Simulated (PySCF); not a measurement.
This PySCF input asks for the NMR shieldings of SMILES CC#[C][Al@-]([CH3])([AsH3+])[C](F)(F)F, C$_{5}$H$_{9}$AlAsF$_{3}$; the geometry comes from GFN2-xTB.

```python
import basis_set_exchange as bse
import numpy as np
from pyscf import gto, dft
from pyscf.prop import nmr

atoms = """
C     3.625874   -0.505581    1.511769
C     2.392571   -0.444175    0.759678
C     1.353114   -0.381518    0.128848
Al   -0.336929   -0.420139   -0.806927
C    -1.124066   -0.430405   -2.621284
As   -1.282644    1.892328    0.158625
C    -1.742150   -1.139460    0.566274
F    -2.949491   -0.588807    0.174028
F    -2.041426   -2.389469    0.958043
F    -1.474939   -0.449601    1.740129
H     4.450034   -0.795351    0.859699
H     3.846224    0.468335    1.948915
H     3.533338   -1.238658    2.312963
H    -1.061066   -1.391200   -3.143319
H    -2.195348   -0.184319   -2.552533
H    -0.669834    0.311385   -3.289991
H    -2.612039    2.176183    0.749786
H    -0.580325    2.220376    1.418556
H    -1.140702    3.299325   -0.333319
"""
names = dict.fromkeys(["C", "Al", "As", "F", "H"], "pcSseg-1")
basis = {el: gto.basis.parse(bse.get_basis(n, elements=[el], fmt="nwchem")) for el, n in names.items()}
mol = gto.M(atom=atoms, basis=basis, charge=0, verbose=0)
mf = dft.RKS(mol, xc="PBE0")
mf.grids.level = 2
mf.grids.alignment = dft.numint.BLKSIZE   # the property module wants whole blocks of grid points
mf.conv_tol = 1e-9
mf.kernel()

calc = nmr.RKS(mf)   # GIAO
C = mf.mo_coeff
Co = C[:, mf.mo_occ > 0]
resp = mf.gen_response(singlet=True, hermi=2)
def vind(x):   # induced exchange potential for any number of trial vectors
    d = np.einsum("pi,xij,qj->xpq", C, 2 * x.reshape(-1, C.shape[1], Co.shape[1]), Co, optimize=True)
    return np.einsum("xpq,pi,qj->xij", resp(d - d.transpose(0, 2, 1)), C, Co, optimize=True).ravel()
mo1, _ = nmr.rhf.solve_mo1(calc, with_cphf=vind)
sigma = calc.kernel(mo1)
for i, s in enumerate(sigma):   # ppm
    w = np.linalg.eigvalsh((s + s.T) / 2)
    print("%2d %-2s iso %8.1f  s11 %8.1f  s22 %8.1f  s33 %8.1f" % (i, mol.atom_pure_symbol(i), w.mean(), *w))
```

**Question.** What are the results?

**Answer.** 
```
 0 C  iso    180.4  s11    171.2  s22    171.9  s33    198.0
 1 C  iso     68.6  s11    -34.1  s22    -29.8  s33    269.7
 2 C  iso     94.8  s11      6.9  s22     11.0  s33    266.4
 3 Al iso    428.1  s11    372.4  s22    388.4  s33    523.5
 4 C  iso    196.1  s11    191.1  s22    194.2  s33    203.0
 5 As iso   1850.2  s11   1831.8  s22   1845.3  s33   1873.4
 6 C  iso     36.9  s11     26.6  s22     28.8  s33     55.2
 7 F  iso    222.7  s11     96.7  s22    252.5  s33    319.0
 8 F  iso    250.4  s11    149.9  s22    274.0  s33    327.3
 9 F  iso    212.9  s11     88.9  s22    243.7  s33    306.1
10 H  iso     29.6  s11     24.4  s22     27.8  s33     36.7
11 H  iso     29.6  s11     24.4  s22     28.3  s33     36.1
12 H  iso     29.5  s11     24.3  s22     28.1  s33     36.2
13 H  iso     31.7  s11     27.1  s22     27.8  s33     40.2
14 H  iso     31.4  s11     26.4  s22     30.6  s33     37.1
15 H  iso     31.8  s11     27.3  s22     29.1  s33     39.1
16 H  iso     28.3  s11     20.8  s22     23.2  s33     40.9
17 H  iso     28.4  s11     21.7  s22     23.3  s33     40.4
18 H  iso     28.6  s11     21.6  s22     21.9  s33     42.3
```

These numbers come from an equivalent density-fitted implementation of the same equations, which agrees with the script to about 0.01 ppm for H and up to a few tenths of a ppm for heavy atoms, so last digits may differ.

Relativistic effects, spin–orbit coupling among them, are left out; they matter for As and for the light atoms bonded to it.

Size and cost of the density-fitted run: 246 basis functions, 2.5 min wall time on 1 thread of an Arm Neoverse N1, shared host; peak memory 1.2 GiB.
